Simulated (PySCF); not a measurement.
**Mayer bond orders and bond lengths**

In(NHMe2)2H3, C₄H₁₇InN₂.
Cartesian coordinates in Å at the PBE0-D3(BJ)/def2-SVP level; atoms count from 1:
```
atom  x, y, z in Å
In1   -0.096   -0.160   -0.009
N2    -0.078   -0.194    2.515
C3    -1.434   -0.316    3.015
C4     0.636    0.954    3.041
H5     0.442   -1.047    2.718
H6    -1.906   -1.213    2.592
H7    -2.021    0.556    2.685
H8    -1.486   -0.368    4.120
H9     0.680    0.968    4.148
H10    1.661    0.968    2.643
H11    0.136    1.875    2.706
N12   -0.119   -0.169   -2.531
C13    0.506   -1.384   -3.018
C14    0.475    1.043   -3.061
H15   -1.116   -0.186   -2.741
H16   -0.004   -2.260   -2.591
H17    1.553   -1.412   -2.679
H18    0.497   -1.465   -4.122
H19    0.466    1.083   -4.168
H20   -0.058    1.921   -2.669
H21    1.521    1.110   -2.724
H22    1.662   -0.149   -0.046
H23   -0.981    1.357    0.036
H24   -0.963   -1.691   -0.011
```

Bond orders from the PBE0/pcSseg-1 (def2-TZVP on In) density (PySCF). Isolated species at its PBE0-D3(BJ)/def2-SVP geometry, gas phase. Atoms past krypton carry effective core potentials; spin–orbit coupling is left out.

Question: Set the Mayer orders of the bonds between heavy atoms beside their lengths.

Answer: 
```
   bond  length (Å)  Mayer order
 In1–N2       2.524        0.205
In1–N12       2.522        0.205
  N2–C3       1.451        0.970
  N2–C4       1.450        0.970
N12–C13       1.451        0.970
N12–C14       1.450        0.970
```

Question: And the bonds to hydrogen?

Answer: H–In: 0.92 (3 bonds); H–N: 0.90 (2 bonds); C–H: 0.95 to 0.96 (12 bonds).

Question: Sum the orders of all bonds at each heavy atom with more than one neighbour.

Answer: In1 3.175, N2 3.049, C3 3.842, C4 3.845, N12 3.049, C13 3.842, C14 3.845. Orders between atoms that aren't bonded are not in these sums.

Mayer orders depend on the basis set.

Timing: the PBE0/pcSseg-1 In:def2-TZVP NMR shielding run behind this (24 atoms in its input) took 56 s (wall time) on one thread of Arm Neoverse V2, with a peak memory of 1.2 GiB. The host was shared, so the time is rough.
